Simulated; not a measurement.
The numbers below are computed, except where a source is named.
All-electron atom: the californium ion Cf13+ in [Hg] 5f3 6p2.

Code: a radial shooting solver on a logarithmic mesh with Libxc functionals. Model: non-relativistic Kohn-Sham, PBE, spin-polarised, spherical densities, point nucleus; open shells are filled with parallel spins first (spin-orbit coupling, left out, can overturn this in heavy ions); relativity is left out, which matters for an element this heavy.

Energy parts (eV):
total: -810180.42
kinetic: 810041.01
electron-nucleus: -1901783.37
Hartree: 294445.07
exchange-correlation: -12883.13

Orbitals (lengths in bohr, moments of r in powers of bohr; r(max) is where P^2 peaks):
orbital  occ.  eigenvalue (eV)       <r^4>   r(max)      <r^2>
1s up       1        -114789.7   2.540e-07  0.01024  0.0003177
1s down     1        -114789.5   2.540e-07  0.01024  0.0003177
2s up       1        -20366.48  0.00003934  0.05533   0.004856
2s down     1        -20366.34  0.00003933  0.05533   0.004856
2p up       3        -19754.82  0.00002429  0.04278   0.003559
2p down     3        -19754.67  0.00002429  0.04278   0.003559
3s up       1        -5419.866    0.001239   0.1489    0.02896
3s down     1        -5418.966    0.001239   0.1489    0.02896
3p up       3        -5116.653    0.001068   0.1393    0.02634
3p down     3        -5115.796    0.001068   0.1393    0.02633
3d up       5        -4550.057   0.0006720   0.1083    0.01980
3d down     5        -4549.400   0.0006719   0.1083    0.01980
4s up       1        -1587.715     0.02277   0.3219     0.1271
4s down     1        -1587.257     0.02274   0.3220     0.1270
4p up       3        -1444.524     0.02307   0.3180     0.1266
4p down     3        -1444.033     0.02304   0.3180     0.1266
4d up       5        -1176.750     0.02311   0.3045     0.1235
4d down     5        -1176.188     0.02306   0.3045     0.1234
4f up       7        -803.6614     0.02130   0.2548     0.1114
4f down     7        -802.8734     0.02124   0.2549     0.1113
5s up       1        -526.9248      0.3487   0.6469     0.5032
5s down     1        -523.9448      0.3464   0.6463     0.5017
5p up       3        -468.1265      0.4024   0.6619     0.5371
5p down     3        -465.0477      0.3993   0.6612     0.5351
5d up       5        -363.0418      0.5605   0.6961     0.6240
5d down     5        -359.7387      0.5543   0.6951     0.6206
5f up       3        -233.7612       1.155   0.7761     0.8670
5f down     0        -230.0047       1.141   0.7734     0.8603
6s up       1        -230.4183       4.392    1.254      1.813
6s down     1        -225.9850       4.467    1.254      1.826
6p up       2        -207.9662       5.422    1.316      2.010
6p down     0        -203.6867       5.552    1.318      2.031

The highest occupied level is 6p up at -207.97 eV. The configuration is held as typed, so some empty levels lie below it. The electron density at the nucleus is 6.81e+05 e/bohr^3. Spin moment in Bohr magnetons: 5. Virial ratio -V/T = 2.00017. The spin density at the nucleus is -2.621 e/bohr^3 (1s -0.458, 2s -0.277, 3s -0.630, 4s -0.099, 5s -2.386, 6s 1.229). For comparison, the ionisation energy in NIST's Atomic Spectra Database is 247 eV (theoretical). In exact Kohn-Sham theory the highest level is minus the ionisation energy, but local and semilocal functionals leave it too shallow, through self-interaction and a potential that decays too fast; potentials with the right tail come closer. Summed over all electrons, <r^2> = 24.96 bohr^2, which gives a Langevin (diamagnetic) susceptibility term of -19.8 x 10^-6 cm^3/mol.

Time and hardware: the calculation behind this took 0.27 s (wall time) on one thread (processor not recorded).
